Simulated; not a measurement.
Trend from K4+ to Fr4+: ionisation energy by Delta-SCF between NIST ground configurations, and size. All-electron calculation, scalar-relativistic Kohn-Sham, PBE, spin-polarised, spherical densities, finite nucleus; open shells are filled with parallel spins first (spin-orbit coupling, left out, can overturn this in heavy ions); Fermi nuclear charge, rms radius of each element as measured or else 0.836 A^(1/3) + 0.57 fm. Program: a radial shooting solver on a logarithmic mesh with Libxc functionals.

species      configuration  configuration of the ion  IE (eV)  NIST (eV)       kind  outermost  <r> outermost (bohr)
K4+           [Ne] 3s2 3p3              [Ne] 3s2 3p2   81.980       82.7  semi-emp.         3p                  1.23
Rb4+     [Ar] 3d10 4s2 4p3         [Ar] 3d10 4s2 4p2   69.146       68.4     theory         4p                  1.51
Cs4+     [Kr] 4d10 5s2 5p3         [Kr] 4d10 5s2 5p2   57.925         56     theory         5p                  1.85
Fr4+              [Hg] 6p3                  [Hg] 6p2   53.814         50     theory         6p                  2.00

Reference values: NIST Atomic Spectra Database (exp. = measured, semi-emp. = semi-empirical, theory = theoretical value adopted there). Open shells are spherical and high-spin; term and fine-structure splittings are not resolved. Spin-orbit splitting is averaged out at the scalar-relativistic level.

Cost: 8 timed runs behind this took 0.11 to 0.32 s of wall time each (median 0.19 s), on one thread (processor not recorded).
